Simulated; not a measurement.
Question: Valence configurations of Bh IV (all share [Rn]). Calculated with a radial shooting solver on a logarithmic mesh with Libxc functionals: scalar-relativistic Kohn-Sham, r2SCAN, spin-polarised, spherical densities, finite nucleus; open shells are filled with parallel spins first (spin-orbit coupling, left out, can overturn this in heavy ions); meta-GGA in the generalised Kohn-Sham scheme; Fermi nuclear charge, rms radius 5.97 fm (estimated from 0.836 A^(1/3) + 0.57 fm). Order these by energy: 5f13.5 6d4 7p0.5; 5f14 6d3 7s1; 5f12 6d6; 5f13 6d5; 5f14 6d3 7p1; 5f14 6d4; 5f14 6d2 7s2; 5f13.5 6d4 7s0.5; 5f12 6d4 7p2; 5f13 6d4 7s1.

Answer: From the lowest, in eV above it: 5f14 6d4 0.000; 5f14 6d3 7s1 0.259; 5f14 6d2 7s2 3.628; 5f14 6d3 7p1 11.948; 5f13.5 6d4 7s0.5 17.302; 5f13.5 6d4 7p0.5 23.219; 5f13 6d5 34.746; 5f13 6d4 7s1 35.936; 5f12 6d6 77.884; 5f12 6d4 7p2 103.81. NIST lists [Rn] 5f14 6d4 as the ground configuration; this level of theory agrees among the configurations tried. The energies are those of spherical high-spin densities, not of single terms.

Cost: 10 timed runs behind this took 0.39 to 0.44 s of wall time each (median 0.41 s), on one thread (processor not recorded).
